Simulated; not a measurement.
Removal energies from the darmstadtium ion Ds22+, [Hg] 5f(5/2: 6, 7/2: 2), by Delta-SCF beside the eigenvalue of the level emptied. All-electron calculation, Dirac Kohn-Sham, BLYP, spin-unpolarised, spherical densities, finite nucleus; Fermi nuclear charge, rms radius of each element as measured or else 0.836 A^(1/3) + 0.57 fm. Program: a radial shooting solver on a logarithmic mesh with Libxc functionals. Sub-shells are occupied by j as written (lower j first in brackets).

| removed from | final configuration | Delta-SCF (eV) | -eigenvalue (eV) |
|---|---|---|---|
| 5f7/2 | [Hg] 5f(5/2: 6, 7/2: 1) | 537.25 | 520.75 |
| 5f5/2 | [Hg] 5f(5/2: 5, 7/2: 2) | 544.52 | 527.83 |
| 6s1/2 | [Xe] 4f14 5d10 5f(5/2: 6, 7/2: 2) 6s1 | 567.89 | 554.81 |
| 5d5/2 | [Xe] 4f14 5d(3/2: 4, 5/2: 5) 5f(5/2: 6, 7/2: 2) 6s2 | 728.84 | 710.98 |

Cost: 5 timed runs behind this took 0.4 to 0.49 s of wall time each (median 0.43 s), on one thread (processor not recorded).
